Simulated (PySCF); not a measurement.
Input for PySCF:
```python
from pyscf import gto, scf, cc

mol = gto.Mole()
mol.atom = '''
    Si    0.00000000   -0.00000000   -0.00000000
    H    -0.00225122    1.46487536   -0.01035909
    H     1.26905148   -0.73079251   -0.03772063
    H    -1.26680026   -0.73408285    0.04807972
'''
mol.basis = 'pcseg-1'
mol.charge = 1
mol.verbose = 4
mol.build()

mf = scf.RHF(mol)
mf = mf.density_fit(auxbasis='def2-universal-jkfit')
mf.kernel()

mycc = cc.CCSD(mf)
mycc.kernel()
print('E(CCSD) = %.10f' % mycc.e_tot)
```

**Question.** What does this run give for the total energy, SCF-reference HOMO-LUMO gap, SCF-reference HOMO energy, T1 diagnostic, number of basis functions, MP2 correlation energy?

**Answer.** 
```json
{
  "total_energy": "-290.4318 Eh",
  "SCF-reference HOMO-LUMO gap": "14.43 eV",
  "SCF-reference HOMO energy": "-21.12 eV",
  "T1 diagnostic": "0.005",
  "number_of_basis_functions": "33",
  "MP2 correlation energy": "-0.0849 Eh"
}
```
